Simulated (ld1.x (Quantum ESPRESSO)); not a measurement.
# germanium (Ge): ultrasoft pseudisation with LDA (PZ), scalar-relativistic reference atom.

germanium (Ge), ultrasoft, made with ld1.x (Quantum ESPRESSO) 7.5 (LDA (PZ), scalar-relativistic). Core [Ar], reference 3d10 4s2 4p2. Waves: 4s (bound): rcut 1.55, rcutus 2.00 bohr; 4s channel at 0.4 Ry: rcut 1.55, rcutus 2.00 bohr; 4p (bound): rcut 1.65, rcutus 2.34 bohr; 4p channel at 2.05 Ry: rcut 1.65, rcutus 2.34 bohr; 3d (bound): rcut 0.55, rcutus 0.60 bohr; 3d channel at 0.15 Ry: rcut 0.55, rcutus 0.60 bohr. Local part: all-electron potential smoothed inside 1.85 bohr (lloc = -1). Core correction: Bessel-smoothed model core inside 0.30 bohr. Augmentation charge: PSQ, radius 0.65 bohr.

All-electron outer shells of the reference configuration (LDA (PZ), scalar-relativistic, ld1.x):

```tsv
shell	level (eV)	outermost node (bohr)	outermost maximum (bohr)
3s	-167.73	0.26	0.54
3p	-115.38	0.23	0.54
3d	-29.55	–	0.50
4s	-11.95	0.77	1.73
4p	-4.05	0.82	2.19
```

(1) Estimate the cutoffs (Ry, on a coarse ladder) from which the occupation-weighted sum of valence levels, in a spherical-Bessel basis at the reference potential, stays within 10 and 1 mRy of its value at 400 Ry.

(2) Does the potential have ghost states?

(3) Is the overlap operator S = 1 + Σ q|β⟩⟨β| positive definite (Bessel basis up to 400 Ry)?

(4) Which valence shell sets the plane-wave cutoff?

## Answers

(1) over 300 Ry and over 300 Ry.

(2) No extra level below or beside the all-electron valence levels (s, p, d, f tested).

(3) Yes: its lowest eigenvalue is 0.38 (s channel).

(4) 3d: its level needs over 300 Ry to come within 1 mRy, against 10 Ry for 4p.

Its largest configuration-test error is -9.9 meV (3d10 4s2 4p1). Test run stopped at test 2 of 9 (negative rho).

The calculation behind this needed 1 s on one thread (processor not recorded).
